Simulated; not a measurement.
`[BH2][AlH][CH2][SiH3]` + `[OH][Sn][Cl]` → `[SiH3][O][Sn][Cl]` + `[BH2][AlH][CH3]` at 700 K and 1 bar (ligand exchange at the Si–C bond).

Gas-phase electronic energies from the program, PBE0-D4/def2-TZVP geometries. CBS: MP2 limit from def2 TZ/QZ plus the TZ coupled-cluster correction, frozen cores. Elements past krypton have def2 core potentials. For Sn outer-core shells are correlated without core-valence functions, which leaves a few kJ/mol of doubt a bond. Each species was taken in one conformer, which may not be the lowest.

| species | CCSD(T)/CBS energy (Eh) | H − E (kJ/mol) | S (J/(mol·K)) |
| --- | --- | --- | --- |
| `[BH2][AlH][CH2][SiH3]` | -598.70247 | 294.4 | 516.3 |
| `[OH][Sn][Cl]` | -749.66523 | 78.0 | 362.1 |
| `[SiH3][O][Sn][Cl]` | -1039.98803 | 143.8 | 460.4 |
| `[BH2][AlH][CH3]` | -308.41798 | 228.0 | 422.5 |

H − E and S are ideal-gas, rigid-rotor, harmonic terms from PBE0-D4/def2-TZVP, for one conformer and one mirror image of each species. 1 Eh = 2625.50 kJ/mol, R = 8.31446 J/(mol·K).

Question: By hand: ΔE, ΔH, ΔS and ΔG.

Answer: ΔE = (-1039.98803) + (-308.41798) − (-598.70247) − (-749.66523) = -0.03831 Eh = -100.6 kJ/mol. Δ(H − E) = 143.8 + 228.0 − 294.4 − 78.0 = -0.6, so ΔH = -101.2 kJ/mol. ΔS = 460.4 + 422.5 − 516.3 − 362.1 = 4.5 J/(mol·K). ΔG = -101.2 − 700 × (4.5)/1000 = -104.4 kJ/mol.

Question: By hand: the equilibrium constant, and the temperature at which ΔG would vanish if ΔH and ΔS stayed fixed.

Answer: log₁₀ K = −ΔG/(RT ln 10) = 7.8. ΔH and −TΔS have one sign here, so there is no such temperature.

The number of gas molecules stays the same, so ΔS is small and ΔH decides. A doubt of 5 kJ/mol in ΔE shifts log₁₀ K by 0.4 here. Other conformers and mirror images would add mixing entropy, several J/(mol·K) or more a flexible species. Modes under 60 cm⁻¹, often nearly free rotors, make the harmonic entropy too high. These are equilibria of isolated gas molecules and say nothing of rates. Largest T1 diagnostic: 0.017 (customary marks: 0.02 for closed shells, 0.045 for open ones).

ΔS is within the doubt of such terms, so its sign, and with it that verdict, could turn.

Wall-clock times of runs on species here (4 to 12 atoms): PBE0-D4/def2-TZVP relaxation (4 runs), 6.5 to 43 s each; PBE0-D4/def2-TZVP vibrational analysis (4 runs), 16 s to 3.5 min each. They ran on 2 to 4 threads of Arm Neoverse V1 or Arm Neoverse V2 (where recorded). Some hosts were shared, so the times are rough. The program was a development build.
